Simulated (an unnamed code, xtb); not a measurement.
# Relative energy of two structures of C2H8KNSn

We compare a, a singlet given by its coordinates, with b, a singlet given by its coordinates. Both are isolated molecules in the gas phase, relaxed with B3LYP-D3(BJ)/def2-SVP.

a (Å):

```xyz
13

C    -2.9118   -1.0945    1.8185
C    -2.2550   -1.6048    0.5367
K    -0.3467   -0.6724    3.7300
N     0.2673    0.2484    1.3810
Sn    0.0179   -1.7962    0.4240
H    -2.5454   -0.0866    2.0951
H    -4.0125   -0.9997    1.7468
H    -2.7243   -1.7820    2.6667
H    -2.5342   -0.9496   -0.3085
H    -2.6517   -2.6043    0.2864
H     0.0726   -2.5596    2.1412
H    -0.3779    0.8594    0.8676
H     1.1880    0.5831    1.0812
```

Close contacts (Å): C1–C2 1.53, C1–K3 3.23, C2–Sn5 2.28, K3–N4 2.60, K3–Sn5 3.51, N4–Sn5 2.27, C1–H6 1.11, C1–H7 1.11, C1–H8 1.11, C2–H9 1.11, C2–H10 1.10, K3–H6 2.80, K3–H8 2.83, K3–H11 2.50, N4–H12 1.03, N4–H13 1.02, Sn5–H11 1.88.

b (Å):

```yaml
atoms:
  - { symbol: C, position_ang: [0.3985, -0.0243, -1.0656] }
  - { symbol: C, position_ang: [-0.0061, -0.3270, 0.3807] }
  - { symbol: K, position_ang: [-0.4583, -2.5388, 3.1487] }
  - { symbol: N, position_ang: [0.6416, -1.4803, 1.0019] }
  - { symbol: Sn, position_ang: [0.2083, -3.4784, 0.0209] }
  - { symbol: H, position_ang: [-0.1219, 0.8674, -1.4551] }
  - { symbol: H, position_ang: [1.4841, 0.1626, -1.1336] }
  - { symbol: H, position_ang: [0.1676, -0.8733, -1.7291] }
  - { symbol: H, position_ang: [-1.1015, -0.4893, 0.4135] }
  - { symbol: H, position_ang: [0.1733, 0.5899, 0.9838] }
  - { symbol: H, position_ang: [1.6549, -1.3490, 0.9227] }
  - { symbol: H, position_ang: [0.8241, -4.2493, 1.5928] }
  - { symbol: H, position_ang: [-1.4582, -3.3727, 0.8312] }
```

Close contacts (Å): C1–C2 1.53, C2–N4 1.46, K3–N4 2.63, K3–Sn5 3.33, N4–Sn5 2.27, C1–H6 1.10, C1–H7 1.10, C1–H8 1.10, C2–H9 1.11, C2–H10 1.11, K3–H12 2.64, K3–H13 2.66, N4–H11 1.02, Sn5–H12 1.86, Sn5–H13 1.86.

Q: Estimate E(b) − E(a) at the level CCSD(T)/def2-SVP + ΔMP2/def2-TZVPP.

A: Calculated at CCSD(T)/def2-SVP + ΔMP2/def2-TZVPP: E(b) − E(a) = +8.7 kcal/mol, so structure a lies lower.

How the difference moves with the method:

| level | geometry | E(b) − E(a) (kcal/mol) | departure from the last row (kcal/mol) | job, with rough time for the two |
| --- | --- | --- | --- | --- |
| B3LYP-D3(BJ)/def2-SVP | B3LYP-D3(BJ)/def2-SVP | +5.0 | −3.7 | optimisation, 3.7 min |
| HF/def2-SVP | B3LYP-D3(BJ)/def2-SVP | +3.3 | −5.4 | part of the CCSD(T) run |
| MP2/def2-SVP | B3LYP-D3(BJ)/def2-SVP | +6.3 | −2.4 | part of the CCSD(T) run |
| CCSD(T)/def2-SVP | B3LYP-D3(BJ)/def2-SVP | +4.7 | −4.0 | single point |
| CCSD(T)/def2-SVP + ΔMP2/def2-TZVPP | B3LYP-D3(BJ)/def2-SVP | +8.7 |  | single point, 96 s |

None of the levels shown reverses the order. The largest departure from CCSD(T)/def2-SVP + ΔMP2/def2-TZVPP is that of HF/def2-SVP, 5.4 kcal/mol. Levels run at GFN2-xTB geometries aren't shown. The last row adds to CCSD(T) the change of the MP2 difference between the two basis sets, here +4.0 kcal/mol, a large step that makes the value less sure.

With harmonic frequencies from B3LYP-D3(BJ)/def2-SVP (ideal gas, rigid rotor, one conformer each, 298.15 K, 1 atm): on the last row, ΔE + ΔZPE = +7.6 kcal/mol. A mode under 50 cm⁻¹ makes harmonic enthalpies and free energies unreliable, so none is given.

The correlated steps freeze 12 core orbitals; the filled d shell of Sn is correlated; the last core shell of K is correlated, in a basis made for valence electrons. Atoms past krypton carry core potentials in the def2 sets and no spin–orbit term is included. Programs: unnamed code; the last row on 2 threads of Arm Neoverse V2 on a shared host.

Run times: 12 timed runs behind this (inputs of 13 atoms), on 2 threads of Arm Neoverse V2. The machines were shared, so the times are rough. The unnamed code was a development build.
